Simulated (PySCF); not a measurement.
**`C#C[P@@H+](C)C1=CCCC1`: 4 charge schemes on one density**

Species: C8H12P (charge +1).
SMILES with atom numbers: `[CH:1]#[C:2][P@@H+:3]([CH3:4])[C:5]1=[CH:6][CH2:7][CH2:8][CH2:9]1` (hydrogens: H10 on C1; H11 on P3; H12, H13, H14 on C4; H15 on C6; H16, H17 on C7; H18, H19 on C8; H20, H21 on C9)

Geometry (GFN2-xTB, Å), atoms numbered from 1 in this order:
```
atom  x, y, z in Å
C1     2.747    2.124    1.212
C2     2.253    1.240    0.561
P3     1.517   -0.048   -0.357
C4     2.343   -1.606    0.024
C5    -0.242   -0.071   -0.093
C6    -0.968   -1.102    0.349
C7    -2.408   -0.743    0.448
C8    -2.514    0.611   -0.278
C9    -1.078    1.160   -0.340
H10    3.192    2.897    1.773
H11    1.772    0.279   -1.676
H12    1.948   -2.400   -0.611
H13    3.415   -1.500   -0.150
H14    2.177   -1.859    1.072
H15   -0.603   -2.076    0.624
H16   -2.687   -0.665    1.502
H17   -3.047   -1.508    0.006
H18   -2.892    0.456   -1.288
H19   -3.186    1.295    0.232
H20   -0.893    1.899    0.444
H21   -0.853    1.634   -1.298
```

Density: PBE0/pcSseg-1 (PySCF); schemes: Mulliken, IAO, Hirshfeld and ESP-fitted. One conformer (not necessarily the lowest) at the GFN2-xTB geometry, without solvent, vibrations or thermal averaging.

Task: Atoms with like bonding are taken together and averaged. At which atom do the 4 schemes differ most?

Result: At P3: from +0.486 (Hirshfeld) to +1.134 e (IAO), 0.648 e apart.

Task: Which atoms carry the highest charge in the Mulliken, IAO, Hirshfeld and ESP-fitted schemes?

Result: All schemes agree: Mulliken P3 (+0.823); IAO P3 (+1.134); Hirshfeld P3 (+0.486); ESP-fitted P3 (+0.577).

Task: For which atoms does the sign change between the 4 schemes (beyond +0.03 e in one, beyond −0.03 e in another)?

Result: For none.

Task: Tabulate the Mulliken, IAO, Hirshfeld and ESP-fitted charges.

Result: In e; atoms taken as equivalent share a row and are averaged (×n: the atom named and its like, n in all):

```tsv
atom	environment	Mulliken	IAO	Hirshfeld	ESP-fitted
C1	terminal alkyne carbon	-0.173	-0.052	+0.029	-0.169
C2	alkyne carbon	-0.074	-0.344	-0.094	-0.171
P3	phosphonium phosphorus	+0.823	+1.134	+0.486	+0.577
C4	sp3 carbon bound to phosphorus	-0.483	-0.636	-0.113	-0.560
C5	fully substituted alkene carbon	-0.558	-0.275	-0.052	-0.170
C6	alkene CH carbon	-0.017	-0.070	+0.015	-0.022
C7	allylic carbon	-0.176	-0.270	-0.050	-0.093
C8	ring CH2 carbon	-0.224	-0.258	-0.049	-0.077
C9	allylic carbon	-0.110	-0.268	-0.062	-0.078
H10	alkyne hydrogen	+0.104	+0.244	+0.141	+0.329
H11	P–H hydrogen	+0.167	+0.028	+0.059	+0.111
H12/H13/H14	methyl hydrogen	+0.208	+0.204	+0.087	+0.223
H15	vinylic hydrogen	+0.117	+0.172	+0.073	+0.133
H16	methylene hydrogen	+0.174	+0.173	+0.067	+0.105
H17	methylene hydrogen	+0.171	+0.174	+0.068	+0.093
H18	methylene hydrogen	+0.154	+0.157	+0.054	+0.077
H19	methylene hydrogen	+0.157	+0.166	+0.062	+0.078
H20	methylene hydrogen	+0.169	+0.160	+0.050	+0.098
H21	methylene hydrogen	+0.154	+0.155	+0.053	+0.070
```

Mean size of the charges over all atoms: IAO 0.255 e, Mulliken 0.220 e, ESP-fitted 0.175 e, Hirshfeld 0.088 e. Each set sums to the total charge, 1, to within 0.001 e. The IAO scheme projects the occupied orbitals on a minimal set of polarised atomic orbitals and counts the electrons in each atom's part of it.

Some averages cover members that differ in this geometry: H12/H13/H14, ESP-fitted +0.205 to +0.235 e.

Task: Sum the charges by element, for elements with more than one atom.

Result: 
| element | atoms | Mulliken | IAO | Hirshfeld | ESP-fitted |
| --- | --- | --- | --- | --- | --- |
| C | 8 | -1.814 | -2.174 | -0.374 | -1.339 |
| H | 12 | +1.990 | +2.040 | +0.889 | +1.763 |

Task: How closely do the schemes follow one another over all atoms?

Result: Correlation coefficient and root-mean-square difference: IAO with Hirshfeld 0.97, 0.227 e; Mulliken with IAO 0.93, 0.132 e; IAO with ESP-fitted 0.93, 0.158 e; Mulliken with ESP-fitted 0.89, 0.128 e; Mulliken with Hirshfeld 0.87, 0.185 e; Hirshfeld with ESP-fitted 0.87, 0.133 e.

Task: How many electrons does the IAO scheme count on C5?

Result: Z − q = 6 − (-0.275) = 6.275.

The PBE0/pcSseg-1 NMR shielding run behind this (21 atoms in its input) needed 53 s on one thread of Arm Neoverse V1, with a peak memory of 0.99 GiB. The host was shared, so the time is rough.
